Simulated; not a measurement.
The numbers below are computed, except where a source is named.
Nd II, 59 electrons, occupied as [Kr] 4d10 4f4 5s2 5p5 6s1 6p1 (not the ground configuration). Level of theory: scalar-relativistic Kohn-Sham, BLYP, spin-polarised, spherical densities, finite nucleus; open shells are filled with parallel spins first (spin-orbit coupling, left out, can overturn this in heavy ions); Fermi nuclear charge, rms radius 4.9123 fm (a radial shooting solver on a logarithmic mesh with Libxc functionals).

Unscreened Slater integrals over Kohn-Sham orbitals (eV). They are taken over the spin-up orbitals. Empty in this configuration: 5d.

integral     value
F0(6p,6p)   5.4472
F2(6p,6p)   2.9997
F0(6p,6s)   5.9303
G1(6p,6s)   3.7413
F0(6p,4f)   7.1067
F2(6p,4f)   1.0503
G2(6p,4f)  0.28784
G4(6p,4f)  0.26016
F0(6p,5p)   6.8439
F2(6p,5p)   1.6798
G0(6p,5p)  0.32336
G2(6p,5p)  0.43814
F0(6p,5d)   6.4825
F2(6p,5d)   2.4468
G1(6p,5d)   1.4025
G3(6p,5d)   1.0922
F0(6s,6s)   6.6503
F0(6s,4f)   8.5523
G3(6s,4f)  0.41442
F0(6s,5p)   8.1658
G1(6s,5p)  0.67882
F0(6s,5d)   7.5835
G2(6s,5d)   2.2602
F0(4f,4f)   24.547
F2(4f,4f)   11.304
F4(4f,4f)   7.0203
F6(4f,4f)   5.0303
F0(4f,5p)   17.054
F2(4f,5p)   6.3814
G2(4f,5p)   3.7770
G4(4f,5p)   2.8382
F0(4f,5d)   12.344
F2(4f,5d)   3.4263
F4(4f,5d)   1.7623
G1(4f,5d)   1.9854
G3(4f,5d)   1.5024
G5(4f,5d)   1.1205
F0(5p,5p)   14.605
F2(5p,5p)   7.8812
F0(5p,5d)   11.412
F2(5p,5d)   5.3904
G1(5p,5d)   6.1977
G3(5p,5d)   3.8210
F0(5d,5d)   9.7409
F2(5d,5d)   5.0318
F4(5d,5d)   3.3085

Derived for the open shells (J is the average intra-shell exchange parameter used in DFT+U). 4f: F4/F2 = 0.621, F6/F2 = 0.445, J = (286 F2 + 195 F4 + 250 F6)/6435 = 0.9105 eV. 5p: J = F2/5 = 1.576 eV. 6p: J = F2/5 = 0.5999 eV.

Timing: the calculation behind this took 0.29 s on one thread of Arm Neoverse V2. The host was shared with other jobs, which can slow a run.
